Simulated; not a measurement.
The numbers below are computed, except where a source is named.
Problem. All-electron atom: Po LV in [Ar] 3d10 4s2. Code: a radial shooting solver on a logarithmic mesh with Libxc functionals. Model: Dirac Kohn-Sham, exchange-only PBE, spin-unpolarised, spherical densities, finite nucleus; Fermi nuclear charge, rms radius 5.5628 fm.

Spin-orbit splittings of the eigenvalues, e(l+1/2) - e(l-1/2), with zeta = 2 splitting/(2l+1) and mean radii in bohr:

shell  occ.  splitting (eV)  zeta (eV)  <r> j=l-1/2  <r> j=l+1/2
2p        6               ?          ?      0.05279      0.06190
3p        6           579.8      386.5       0.1554       0.1708
3d       10           124.7      49.87       0.1476       0.1522

Estimate the 2p splitting.

Solution. 2468 eV (zeta = 1646 eV).

Cost: the run behind this needed 0.06 s on one thread (processor not recorded).
